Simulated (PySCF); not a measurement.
Computed NMR parameters against published values

Bonds (- single, = double, # triple, : aromatic): F1-C2 1.333 Å, C2:C3 1.383 Å, C3:C4 1.383 Å, C4-F5 1.333 Å, C4:C6 1.393 Å, C6-F7 1.333 Å, C6:C8 1.393 Å, C8-F9 1.331 Å, C8:C10 1.393 Å, C10-F11 1.333 Å, C10:C2 1.393 Å. C3 carries H12.

No solvent, no relativistic terms, one conformer, equivalent nuclei averaged. Geometry: GFN2-xTB; σ from GIAO-PBE0/pcSseg-1; PySCF.

Reference values: measured (G. Saielli, R. Bini, A. Bagno, Computational 19F NMR. 2. Organic compounds, RSC Adv. 2014, ESI (exp. from Berger-Braun-Kalinowski 1994 and Everett 1995)).
| atoms | quantity | reference | computed | computed, scaled |
| --- | --- | --- | --- | --- |
| F1/F5 | δ ¹⁹F vs CFCl3 | -138.9 | -145.3 | -139.4 |
| F9 | δ ¹⁹F vs CFCl3 | -153.8 | -163.9 | -156.2 |
| F7/F11 | δ ¹⁹F vs CFCl3 | -162.3 | -174.1 | -165.3 |

Computed shifts are σ(ref) − σ with the named reference compound (TMS for H and C) calculated as an isolated molecule at the same level. The measured values may be among those fitted. Shieldings were converted by a linear fit to measured shifts: ¹⁹F (scatter 6.0 ppm rms, 7.0 ppm with the 5 outliers that the fit left out vs CFCl3, solution or neat liquid, with a term for F on sp3 carbon). Occasional misses reach two or three times the rms, and more in compound classes unlike the fitted ones.

Task: How far are the unscaled ¹⁹F shifts from the references?

Result: Mean signed difference -9.43 ppm, mean absolute 9.43 ppm over 3 comparisons; the largest is -11.8 ppm at F7/F11 (aryl fluorine).

Cost: the PBE0/pcSseg-1 NMR shielding run behind this (12 atoms in its input) took 45 s of wall time on one thread (processor not recorded).
